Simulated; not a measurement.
Sm+, configuration [Xe] 4f6 6s1. All-electron calculation, Dirac Kohn-Sham, LDA (Slater exchange, Perdew-Wang correlation), spin-unpolarised, spherical densities, finite nucleus; open shells are shared between the two j in proportion to 2j + 1; Fermi nuclear charge, rms radius 5.0819 fm. Program: a radial shooting solver on a logarithmic mesh with Libxc functionals.

Spin-orbit splittings of the eigenvalues, e(l+1/2) - e(l-1/2), with zeta = 2 splitting/(2l+1) and mean radii in bohr:

| shell | occ. | splitting (eV) | zeta (eV) | <r> j=l-1/2 | <r> j=l+1/2 |
|---|---|---|---|---|---|
| 2p | 6 | 602.1 | 401.4 | 0.08076 | 0.08738 |
| 3p | 6 | 121.9 | 81.24 | 0.2444 | 0.2572 |
| 3d | 10 | 26.50 | 10.60 | 0.2287 | 0.2327 |
| 4p | 6 | 26.91 | 17.94 | 0.5934 | 0.6227 |
| 4d | 10 | 4.806 | 1.922 | 0.6652 | 0.6756 |
| 4f | 6 | 0.5444 | 0.1556 | 0.9954 | 1.014 |
| 5p | 6 | 3.588 | 2.392 | 1.592 | 1.689 |

Time and hardware: the run behind this took 0.16 s of wall time on one thread of Arm Neoverse V2. The host was shared with other jobs, which can slow a run.
